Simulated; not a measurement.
Values are calculated unless marked as measured or tabulated.
The rhodium ion Rh+, 44 electrons, occupied as [Ar] 3d10 4s1.75 4p6 4d8.25 (fractional occupations, a model configuration).

Code: a radial shooting solver on a logarithmic mesh with Libxc functionals. Model: scalar-relativistic Kohn-Sham, OLYP, spin-unpolarised, spherical densities, finite nucleus; Fermi nuclear charge, rms radius 4.4945 fm.

Energy parts (eV):
| part | energy |
|---|---|
| total | -130206.256 |
| kinetic | 134844.078 |
| electron-nucleus | -313928.844 |
| Hartree | 52697.908 |
| exchange-correlation | -3819.398 |

Orbitals (lengths in bohr, moments of r in powers of bohr; r(90%) holds 90 % of the orbital's charge):
orbital  occ.  eigenvalue (eV)  r(90%)
1s          2        -23044.30  0.0585
2s          2        -3351.114   0.219
2p          6        -3004.784   0.201
3s          2        -606.1699   0.575
3p          6        -492.2454   0.588
3d         10        -310.2418   0.587
4s       1.75         -90.6437    1.42
4p          6         -58.5670    1.60
4d       8.25         -13.7341    2.46
5s          0         -10.5631    4.59
5p          0          -6.3023    5.99

The highest occupied level is 4d at -13.734 eV. The electron density at the nucleus is 1.237e+05 e/bohr^3 (large components only).

Timing: the run behind this took 0.12 s (wall time) on one thread (processor not recorded).
